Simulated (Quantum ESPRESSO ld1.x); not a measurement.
All-electron atom: Th V in [Hg] 6p5 5f1 (not the ground configuration). Method: Dirac Kohn-Sham, PBE, spin-unpolarised, spherical densities, point nucleus; open shells fill j = l - 1/2 first; computed with ld1.x of Quantum ESPRESSO 7.5.

Radial electron density D(r) = 4 pi r^2 rho(r):

r (bohr),D(r) (e/bohr)
0.002807,70.60
0.003773,92.62
0.005073,114.6
0.006766,131.3
0.009097,138.1
0.01223,132.6
0.01644,122.7
0.02211,124.8
0.02949,147.1
0.03964,171.4
0.0533,164.2
0.07166,140.5
0.09558,151.6
0.1285,165.7
0.1728,122.6
0.2323,103.2
0.3098,118.8
0.4165,80.10
0.56,42.20
0.7529,33.73
1.004,20.74
1.35,10.92
1.815,6.087
2.44,2.005
3.255,0.2965
4.376,0.01420
5.884,0.0001811

D(r) has 4 maxima, at r = 0.00917, 0.0436, 0.121, 0.302 bohr, and minima at 0.0187, 0.0770, 0.216 bohr, inside which lie 2.07, 10.97, 30.16 electrons.

Time and hardware: the calculation behind this took 0.91 s of wall time on one thread (processor not recorded).
